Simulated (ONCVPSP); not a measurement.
**Pseudopotential generation for tin: ONCV, LDA (Perdew-Zunger), scalar-relativistic.**

Sn (Z = 50), optimised norm-conserving Vanderbilt (ONCV), made with ONCVPSP 4.0.1 (LDA (Perdew-Zunger), scalar-relativistic). Core [Kr], reference 4d10 5s2 5p1 (charge +1). Waves: 5s: rc 1.55 bohr, ncon 4, nbas 9, qcut 5.4 1/bohr, 3 projectors, debl 1.2 Ha; 5p: rc 2.55 bohr, ncon 3, nbas 7, qcut 3.4 1/bohr, 2 projectors, debl 0.8 Ha; 4d: rc 1.55 bohr, ncon 4, nbas 9, qcut 8.2 1/bohr, local. Local part: the d channel. Core correction: Teter function, fcfact 1.75, rcfact 1.6.

(1) Does the generator finish with these settings?

Results:

(1) No. ONCVPSP 4.0.1 stopped with "optimize: ERROR ps0norm > uunorm, code will stop": the continuity conditions at rc already need more norm inside rc than the all-electron wave has, so norm conservation cannot be met. It happened in the s channel.

Cost: the ONCVPSP run behind this lasted 0.27 s of wall time on one thread (processor not recorded).
